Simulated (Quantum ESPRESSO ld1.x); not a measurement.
Task: Species: Md III. Configuration: [Rn] 5f13. Calculated with ld1.x of Quantum ESPRESSO 7.5: Dirac Kohn-Sham, relativistic LDA (MacDonald-Vosko exchange, VWN5 correlation), spin-unpolarised, spherical densities, point nucleus; open shells fill j = l - 1/2 first. Some entries of the table are withheld. Estimate them.

orbital  occ.  eigenvalue (Ry)  <r^2> (bohr^2)
1s1/2       2         -10659.2       0.0001999
2s1/2       2         -2067.21        0.002898
2p1/2       2         -1997.83        0.001955
2p3/2       4         -1552.29        0.003109
3s1/2       2         -537.829         0.01884
3p1/2       2         -506.659         0.01676
3p3/2       4         -401.319         0.02277
3d3/2       4         -354.573             (1)
3d5/2       6         -334.390             (2)
4s1/2       2         -144.761         0.08570
4p1/2       2         -130.397         0.08453
4p3/2       4         -101.627          0.1101
4d3/2       4         -79.5708          0.1067
4d5/2       6         -74.4713          0.1143
4f5/2       6         -45.2441          0.1026
4f7/2       8         -43.8122          0.1062
5s1/2       2         -34.1669          0.3475
5p1/2       2         -28.2148          0.3699
5p3/2       4         -20.6473          0.4833
5d3/2       4         -12.0963          0.5809
5d5/2       6         -10.9781          0.6277
6s1/2       2         -5.61783           1.704
6p1/2       2         -3.85595           2.135
6p3/2       4         -2.71606           3.107
5f5/2       6         -1.59359             (3)
5f7/2       7         -1.43511             (4)
7s1/2       0         -1.17790           11.00
6d3/2       0         -1.00991             (5)
6d5/2       0         -0.94839             (6)
7p1/2       0         -0.83954           15.74
7p3/2       0         -0.69950           21.29
6f5/2       0         -0.28141           61.47
6f7/2       0         -0.28016           62.46

Result: 
(1) 3d3/2 <r^2> (bohr^2): 0.01685
(2) 3d5/2 <r^2> (bohr^2): 0.01842
(3) 5f5/2 <r^2> (bohr^2): 1.383
(4) 5f7/2 <r^2> (bohr^2): 1.506
(5) 6d3/2 <r^2> (bohr^2): 7.366
(6) 6d5/2 <r^2> (bohr^2): 8.180

Time and hardware: the calculation behind this took 1.1 s (wall time) on one thread of Intel Xeon at 2.6 GHz. The host was shared with other jobs.
